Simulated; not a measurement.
Values are calculated unless marked as measured or tabulated.
Po52+, configuration [Ar] 3d10 4s2 4p2 (the NIST ground configuration). Code: a radial shooting solver on a logarithmic mesh with Libxc functionals. Model: Dirac Kohn-Sham, PBE, spin-unpolarised, spherical densities, finite nucleus; open shells fill j = l - 1/2 first; Fermi nuclear charge, rms radius 5.5628 fm.

Normalised radial functions P(r) = r R(r) (large component), r in bohr:

r            3p3/2    4p1/2
0.0008561   0.0066   0.0317
0.001217    0.0127   0.0448
0.001745    0.0246   0.0649
0.002501    0.0473   0.0955
0.003556    0.0883   0.1415
0.005097    0.1640   0.2134
0.007306    0.2959   0.3215
0.01039     0.5057   0.4711
0.01489     0.8224   0.6644
0.02134     1.2172   0.8544
0.03035     1.5464   0.9216
0.04349     1.5185   0.6711
0.06234     0.7336  -0.0524
0.08864    -0.8023  -0.9773
0.1271     -2.3310  -1.2522
0.1821     -2.5483  -0.0349
0.259      -1.4505   1.6995
0.3712     -0.3759   1.9155
0.532      -0.0341   0.7500
0.7564     -0.0008   0.0954
1.084      0.0000   0.0024

3p3/2: eigenvalue -5918.6 eV, 1 radial node at r = 0.0749 bohr, <r> = 0.171 bohr, 90 % of the charge inside 0.255 bohr. 4p1/2: eigenvalue -3170.7 eV, 2 radial nodes at r = 0.0611, 0.183 bohr, <r> = 0.323 bohr, 90 % of the charge inside 0.463 bohr.

Cost: the run behind this took 0.09 s on one thread (processor not recorded).
